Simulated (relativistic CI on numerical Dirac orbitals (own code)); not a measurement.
Method of calculation: Dirac-Coulomb-Breit CI, KLI orbitals optimised for each configuration, model QED, unscaled Slater integrals (own radial code, finite nucleus).

The strongest absorption lines from the ground level of an ion, among the configurations computed and to levels below about 1020 eV (vacuum wavelength in Å, gf): 21.632 (0.24), 21.929 (5.6), 22.782 (2.7), 24.035 (1.2), 24.197 (0.14), 24.811 (0.14), 24.967 (0.4), 25.260 (0.52).

**Question.** Which ion is it?
A. Cn LXXV
B. Og LXXXI
C. Sg LXIX
D. Cn LXXIII

**Answer.** A. Cn LXXV has 38 electrons and the ground level 4s2 4p6 4d2 3F_2; the strongest line goes to 4s2 4p6 4d 4f 3G°_3. The pattern of lines fixes the number of electrons, and along that sequence the line energies rise steadily with the charge (about as its square where n changes within one kind of shell, about linearly where n is kept but much faster in heavy ions where fine structure, which grows about as Z⁴, sets the gap, and irregularly where shells cross), which fixes Z. Configurations outside the model, such as inner-shell arrays, can give stronger lines. At this charge energies of transitions that change n are usually good to better than 1 %, and those within a shell (Δn = 0) to a few per cent.

LS names give the leading component of a level, which can be under half, so a name can repeat, a term be missing and a line seem to break the LS rules.

The calculation behind this took 1.5 s on one thread of Intel Xeon Platinum 8375C (Ice Lake). The host was shared, so the time is rough.
